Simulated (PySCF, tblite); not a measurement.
Isomers of C5H11FSi2, one GFN2-xTB conformer each. Single-point energies are computed at PBE0/pcSseg-1 (PySCF, gas phase, no added dispersion term), electronic only.

| SMILES | GFN2-xTB relative energy (kJ/mol) |
| --- | --- |
| CC[C@@H]([SiH3])C#C[SiH2]F | 0.0 |
| F[C@@H]1[SiH2]C=C1CC[SiH3] | 181.3 |
| C[SiH2]C1=CC[SiH2][C@@H]1F | 127.6 |
| C[SiH2]C[C@@H]1C=C[Si@H]1F | 60.1 |

Conformers: `[CH3:1][CH2:2][C@@H:3]([SiH3:4])[C:5]#[C:6][SiH2:7][F:8]` with C1–C2–C3–Si4 176°; `[F:1][C@@H:2]1[SiH2:3][CH:4]=[C:5]1[CH2:6][CH2:7][SiH3:8]` with C4–C5–C6–C7 121°, C5–C6–C7–Si8 -59°; `[CH3:1][SiH2:2][C:3]1=[CH:4][CH2:5][SiH2:6][C@@H:7]1[F:8]` with C1–Si2–C3–C4 105°, C3–C4–C5–Si6 6°, C4–C5–Si6–C7 -8°, C5–Si6–C7–F8 129°, Si2–C3–C7–Si6 172°; `[CH3:1][SiH2:2][CH2:3][C@@H:4]1[CH:5]=[CH:6][Si@H:7]1[F:8]` with C1–Si2–C3–C4 180°, Si2–C3–C4–C5 177°.

Problem. What does PBE0/pcSseg-1 give for the same structures?

Solution. 
| SMILES | PBE0/pcSseg-1 E (Eh) | PBE0/pcSseg-1 (kJ/mol) | GFN2-xTB (kJ/mol) | point group |
| --- | --- | --- | --- | --- |
| C[SiH2]C[C@@H]1C=C[Si@H]1F | -875.37173 | 0.0 | 60.1 | C1 |
| CC[C@@H]([SiH3])C#C[SiH2]F | -875.34242 | 76.9 | 0.0 | C1 |
| C[SiH2]C1=CC[SiH2][C@@H]1F | -875.33024 | 108.9 | 127.6 | C1 |
| F[C@@H]1[SiH2]C=C1CC[SiH3] | -875.28699 | 222.5 | 181.3 | C1 |

GFN2-xTB puts CC[C@@H]([SiH3])C#C[SiH2]F lowest instead; measured from each level's own lowest isomer, the values differ by up to 76.9 kJ/mol (CC[C@@H]([SiH3])C#C[SiH2]F: 0.0 against 76.9). As drawn, the lowest has an Si–F bond, which the highest lacks.

Problem. Which frontier levels, dipoles and rotational constants go with these structures?

Solution. 
```
                    SMILES  HOMO (eV, PBE0/pcSseg-1)  LUMO (eV)  dipole (D)       A, B, C (MHz)
C[SiH2]C[C@@H]1C=C[Si@H]1F                     -7.80      -0.54        2.35  2618, 716.3, 606.7
CC[C@@H]([SiH3])C#C[SiH2]F                     -7.66      -0.51        2.85  1880, 612.4, 494.3
C[SiH2]C1=CC[SiH2][C@@H]1F                     -7.44      -0.30        1.98  2477, 923.4, 751.4
F[C@@H]1[SiH2]C=C1CC[SiH3]                     -7.67      -0.40        1.31  2213, 840.8, 732.7
```

Problem. What happens when harmonic zero-point energies from GFN2-xTB frequencies are added?

Solution. 
```csv
SMILES,ZPE (kJ/mol),electronic (kJ/mol),with ZPE (kJ/mol)
C[SiH2]C[C@@H]1C=C[Si@H]1F,367.4,0.0,0.0
CC[C@@H]([SiH3])C#C[SiH2]F,355.4,76.9,65.0
C[SiH2]C1=CC[SiH2][C@@H]1F,360.6,108.9,102.2
F[C@@H]1[SiH2]C=C1CC[SiH3],356.2,222.5,211.3
```

The zero-point energies span 12.0 kJ/mol. The order is unchanged.

Wall times with 19 atoms in the input: PBE0/pcSseg-1 NMR shielding in PySCF (4 runs), 66 to 85 s each. They ran on one thread of Arm Neoverse N1. The hosts were shared with other jobs.
